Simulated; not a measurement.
Neutral darmstadtium, configuration [Rn] 5f14 6d9 7s1 (a chosen configuration; the ground configuration is not known).

Calculated with a radial shooting solver on a logarithmic mesh with Libxc functionals: scalar-relativistic Kohn-Sham, LDA (Slater exchange, Perdew-Wang correlation), spin-polarised, spherical densities, point nucleus; open shells are filled with parallel spins first (spin-orbit coupling, left out, can overturn this in heavy ions); hard spherical wall at 2 bohr.

Energy parts (Ry):
part                        energy
total                  -89519.8615
kinetic                118734.7224
electron-nucleus      -239610.3393
Hartree                 32646.7423
exchange-correlation    -1290.9868

Orbitals (lengths in bohr, moments of r in powers of bohr; <r^-3> diverges for s and p1/2):
| orbital | occ. | eigenvalue (Ry) | <r^2> | <r^-3> | <1/r> | <r> |
|---|---|---|---|---|---|---|
| 1s up | 1 | -13524.47 | 0.0001481 | - | 182.6 | 0.01008 |
| 1s down | 1 | -13524.46 | 0.0001481 | - | 182.6 | 0.01008 |
| 2s up | 1 | -2724.057 | 0.002163 | - | 42.94 | 0.04239 |
| 2s down | 1 | -2724.045 | 0.002163 | - | 42.94 | 0.04239 |
| 2p up | 3 | -2057.290 | 0.002234 | 106600 | 30.59 | 0.04257 |
| 2p down | 3 | -2057.279 | 0.002234 | 106600 | 30.59 | 0.04257 |
| 3s up | 1 | -721.0892 | 0.01408 | - | 15.29 | 0.1106 |
| 3s down | 1 | -721.0809 | 0.01408 | - | 15.29 | 0.1106 |
| 3p up | 3 | -543.1478 | 0.01681 | 27830 | 11.96 | 0.1202 |
| 3p down | 3 | -543.1396 | 0.01681 | 27830 | 11.96 | 0.1202 |
| 3d up | 5 | -433.8208 | 0.01432 | 2502 | 10.79 | 0.1108 |
| 3d down | 5 | -433.8112 | 0.01432 | 2502 | 10.79 | 0.1108 |
| 4s up | 1 | -199.1523 | 0.06310 | - | 6.668 | 0.2364 |
| 4s down | 1 | -199.1402 | 0.06309 | - | 6.668 | 0.2364 |
| 4p up | 3 | -141.7186 | 0.07976 | 8004 | 5.416 | 0.2651 |
| 4p down | 3 | -141.7059 | 0.07976 | 8004 | 5.416 | 0.2650 |
| 4d up | 5 | -100.1451 | 0.08606 | 676.2 | 4.851 | 0.2737 |
| 4d down | 5 | -100.1314 | 0.08606 | 676.2 | 4.851 | 0.2737 |
| 4f up | 7 | -60.90343 | 0.07832 | 158.5 | 4.497 | 0.2605 |
| 4f down | 7 | -60.89026 | 0.07831 | 158.5 | 4.497 | 0.2605 |
| 5s up | 1 | -46.33999 | 0.2460 | - | 3.140 | 0.4690 |
| 5s down | 1 | -46.31716 | 0.2460 | - | 3.140 | 0.4689 |
| 5p up | 3 | -27.42564 | 0.3327 | 2240 | 2.557 | 0.5444 |
| 5p down | 3 | -27.40160 | 0.3326 | 2240 | 2.557 | 0.5443 |
| 5d up | 5 | -12.54653 | 0.4369 | 163.4 | 2.164 | 0.6205 |
| 5d down | 5 | -12.51888 | 0.4366 | 163.5 | 2.165 | 0.6203 |
| 6s up | 1 | -4.18258 | 1.053 | - | 1.378 | 0.9771 |
| 6s down | 1 | -4.12617 | 1.050 | - | 1.380 | 0.9758 |
| 6p up | 3 | 0.74537 | 1.395 | 473.4 | 1.136 | 1.133 |
| 6p down | 3 | 0.82030 | 1.391 | 476.1 | 1.139 | 1.131 |
| 5f up | 7 | 0.94370 | 0.6837 | 25.54 | 1.683 | 0.7688 |
| 5f down | 7 | 0.98239 | 0.6811 | 25.63 | 1.686 | 0.7674 |
| 6d up | 5 | 5.37874 | 1.644 | 41.24 | 1.040 | 1.231 |
| 6d down | 4 | 5.46778 | 1.641 | 41.42 | 1.042 | 1.230 |
| 7s up | 1 | 8.95557 | 1.790 | - | 1.147 | 1.265 |
| 7s down | 0 | 9.05119 | 1.790 | - | 1.147 | 1.265 |
| 6f up | 0 | 10.86848 | 1.723 | 14.00 | 1.105 | 1.239 |
| 6f down | 0 | 10.96184 | 1.722 | 13.98 | 1.104 | 1.239 |
| 7p up | 0 | 13.93328 | 1.733 | 689.2 | 1.195 | 1.232 |
| 7p down | 0 | 14.02002 | 1.735 | 687.8 | 1.194 | 1.233 |
| 7d up | 0 | 19.54709 | 1.661 | 76.15 | 1.244 | 1.196 |
| 7d down | 0 | 19.62477 | 1.663 | 76.03 | 1.243 | 1.197 |

The highest occupied level is 7s up at 121.85 eV. The density falls to 0.001 e/bohr^3 at r = 1.98 bohr. Summed over all electrons, <r^2> = 46.30 bohr^2, which gives a Langevin (diamagnetic) susceptibility term of -36.7 x 10^-6 cm^3/mol. Spin moment in Bohr magnetons: 2. The pressure on the wall is 29600 GPa.

Time and hardware: the calculation behind this took 0.38 s of wall time on one thread (processor not recorded).
